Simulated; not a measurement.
Reaction (formal exchange of groups at a Ga–C bond): `[SiH3][CH](S)[GaH2]` + `NC1(O)C=N1` → `O[C]1([GaH2])C=N1` + `NC([SiH3])S`

Program: an electronic-structure code. Geometries: PBE0-D4/def2-TZVP. ΔE: electronic, gas phase. CCSD(T)/CBS is the MP2 limit (def2-TZVPP, def2-QZVPP) plus CCSD(T) − MP2 in def2-TZVPP, frozen cores. DFT in def2-TZVPP. For Ga outer-core shells are correlated without core-valence functions, which leaves a few kJ/mol of doubt a bond. Scalar relativity is left out up to krypton. Each species was taken in one conformer, which may not be the lowest. Close contacts that the SMILES don't draw, and that count in the energies: Ga···S 2.58 Å in `[SiH3][CH](S)[GaH2]`.

| level | ΔE (kJ/mol) |
| --- | --- |
| r2SCAN-D4 | 76.6 |
| CCSD(T)/def2-TZVPP | 69.4 |

(1) What does CCSD(T)/CBS give? (An estimate is asked.)

Largest T1 diagnostic among the species: 0.013.

Results:

(1) The calculation gave: +70.6 kJ/mol. The listed levels differ from it by 6.0, -1.2 kJ/mol.

In def2-TZVPP, CCSD(T) changes the Hartree–Fock value by +7.6 kJ/mol (the triples alone add +1.5 kJ/mol) and MP2 changes it by +9.8 kJ/mol. From PBE to PBE0 (25 % exact exchange), in def2-TZVPP and without D4, ΔE moves by +4.6 kJ/mol.

CCSD(T)/CBS has its own doubt, a few kJ/mol and more with outer-core shells, so smaller differences from it don't rank the levels.

Wall times of runs on species here (9 to 11 atoms): PBE0-D4/def2-TZVPP single point (4 runs), 2.4 to 4.5 s each; MP2/def2-QZVPP single point (4 runs), 17 to 30 s each; PBE0-D4/def2-TZVP relaxation (4 runs), 22 s to 2.2 min each; CCSD(T)/def2-TZVPP single point (4 runs), 45 s to 2.4 min each. They ran on 2 to 4 threads of various Arm Neoverse and Intel Xeon processors. The hosts were shared, and the program was a development build.
